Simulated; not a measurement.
Neutral ytterbium, 70 electrons, occupied as [Xe] 4f14 6s2.

Calculated with a radial shooting solver on a logarithmic mesh with Libxc functionals: scalar-relativistic Kohn-Sham, LDA (Slater exchange, Perdew-Wang correlation), spin-polarised, spherical densities, finite nucleus; Fermi nuclear charge, rms radius 5.3108 fm.

Energy parts (eV):
| part | energy |
|---|---|
| total | -382306.86 |
| kinetic | 416411.22 |
| electron-nucleus | -941213.97 |
| Hartree | 150227.41 |
| exchange-correlation | -7731.51 |

Orbitals (lengths in bohr, moments of r in powers of bohr; r(90%) holds 90 % of the orbital's charge):
| orbital | occ. | eigenvalue (eV) | r(90%) |
|---|---|---|---|
| 1s | 2 | -61173.30 | 0.0357 |
| 2s | 2 | -10366.03 | 0.129 |
| 2p | 6 | -9141.668 | 0.121 |
| 3s | 2 | -2335.953 | 0.318 |
| 3p | 6 | -1966.725 | 0.324 |
| 3d | 10 | -1515.729 | 0.305 |
| 4s | 2 | -458.9215 | 0.702 |
| 4p | 6 | -337.6180 | 0.755 |
| 4d | 10 | -177.7911 | 0.843 |
| 4f | 14 | -3.2502 | 1.39 |
| 5s | 2 | -55.0859 | 1.75 |
| 5p | 6 | -27.5910 | 2.16 |
| 6s | 2 | -4.0791 | 5.79 |

The highest occupied level is 4f at -3.250 eV. Summed over all electrons, <r^2> = 71.45 bohr^2, which gives a Langevin (diamagnetic) susceptibility term of -56.6 x 10^-6 cm^3/mol. The electron density at the nucleus is 1.081e+06 e/bohr^3 (large components only). The density falls to 0.001 e/bohr^3 at r = 5.02 bohr.

Empty levels of this run are not shown, since the potential may be unsettled where no density lies.

The calculation behind this took 4.4 s on one thread (processor not recorded).
